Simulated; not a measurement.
System: C5H4F, charge -1, multiplicity 1. It need not be the lowest isomer of its formula. Whether it binds its extra electron was not tested at this geometry. 
Coordinates optimised at B3LYP-D3(BJ)/def2-TZVP:
SMILES: [cH-]1c(ccc1)F
```xyz
10

F      1.9157     0.7851     0.0927
C      0.6338     0.2597     0.0307
C      0.3377    -1.1037     0.0827
C     -1.0765    -1.1982    -0.0117
C     -1.6034     0.1000    -0.1181
C     -0.5268     1.0262    -0.0919
H      1.0492    -1.9123     0.1759
H     -1.6466    -2.1190    -0.0026
H     -2.6517     0.3575    -0.2055
H     -0.5809     2.1041    -0.1532
```
Charge -1, spin multiplicity 1.

Basis-set convergence of Hartree-Fock and CCSD(T) correlation energies (hartree) with the program. Correlated levels leave the core frozen unless marked. No spin-orbit coupling. No relativistic terms.

```csv
basis,functions,E(HF),"E(corr, CCSD(T))"
aug-cc-pVDZ,174,-291.09422,-0.96709
aug-cc-pVTZ,368,-291.16394,-1.15143
aug-cc-pVQZ,664,-291.18175,-1.20858
```

Extrapolating the two largest sets (X = 3 and 4) as X^-3: E(corr) = (64·(-1.20858) - 27·(-1.15143))/37 = -1.2503 Eh, an estimate of the basis-set limit. The largest set recovers 96.7 % of it, the smallest 77.3 %.
